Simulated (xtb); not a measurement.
Here is a job for xtb.
```
$ xtb mol.xyz --gfn 2 --uhf 1 --vomega --json

# file mol.xyz
4

C      0.00128034    -0.21316871    -1.07804677
Cl    -0.00067229     0.11193254     0.56607046
H      0.94272613    -0.30818573    -1.57707968
H     -0.93897920    -0.31565514    -1.57783752
```

**Question.** What does this run give for the vertical electron affinity (with the method's empirical shift), vertical ionisation energy (with the method's empirical shift)?

**Answer.** 
| Property | Value |
|---|---|
| vertical electron affinity (with the method's empirical shift) | -0.32 eV |
| vertical ionisation energy (with the method's empirical shift) | 8.44 eV |
